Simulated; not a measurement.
Reactions of `CC(C)[NH][GaH][F]`.

Gas-phase electronic energies from the program, PBE0-D4/def2-TZVP geometries. CBS: MP2 limit from def2 TZ/QZ plus the TZ coupled-cluster correction, frozen cores. This one scheme is used for every species. Functionals use def2-TZVPP. Elements past krypton have def2 core potentials. For Ga, I, Se outer-core shells are correlated without core-valence functions, which leaves a few kJ/mol of doubt a bond. Scalar relativity is left out up to krypton. One conformer a species, not always the lowest.

```json
{"reaction": "`CC(C)[NH][GaH][F]` + HI → `[F][GaH][I]` + `CC(C)N`", "ωB97M-V (eV)": "-0.87", "CCSD(T)/CBS(def2) (eV)": "-0.82"}
{"reaction": "`CC(C)[NH][GaH][F]` + H₂Se → `[F][GaH][SeH]` + `CC(C)N`", "ωB97M-V (eV)": "-0.61", "CCSD(T)/CBS(def2) (eV)": "-0.57"}
{"reaction": "`CC(C)[NH][GaH][F]` + H–F → `[F][GaH][F]` + `CC(C)N`", "ωB97M-V (eV)": "-0.46", "CCSD(T)/CBS(def2) (eV)": "-0.31"}
{"reaction": "`CC(C)[NH][GaH][F]` + H₂S → `[F][GaH][SH]` + `CC(C)N`", "ωB97M-V (eV)": "-0.50", "CCSD(T)/CBS(def2) (eV)": "-0.43"}
{"reaction": "`CC(C)[NH][GaH][F]` + `O[SiH3]` → `[F][GaH][O][SiH3]` + `CC(C)N`", "ωB97M-V (eV)": "-0.32", "CCSD(T)/CBS(def2) (eV)": "-0.28"}
```

Largest T1 diagnostic: 0.015, for `[F][GaH][F]`.

Wall-clock times of runs on species here: PBE0-D4/def2-TZVP vibrational analysis (11 runs), 1.2 s to 1.7 min each. They ran on 2 to 4 threads of AMD EPYC 7R13 or Arm Neoverse V2 (where recorded), plus one NVIDIA H100 GPU for one of the runs. Some shared hosts and GPUs; development build.
